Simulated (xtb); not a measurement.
OS, triplet, geometry from GFN2-xTB.

xtb was given this input:
```
$ xtb mol.xyz --gfn 2 --uhf 2 --alpb ch2cl2 --json

# file mol.xyz
2

O     -0.00000000    -0.00000000    -0.97800273
S      0.00000000     0.00000000     0.48900137
```

Problem. What does this run give for the total energy, dipole moment, partial charges in atom order?

Solution. 
```
Property                                   Value
-----------------------------  -----------------
total energy                        -7.240394 Ha
dipole moment                             2.05 D
partial charges in atom order  O1 -0.36, S2 0.36
```
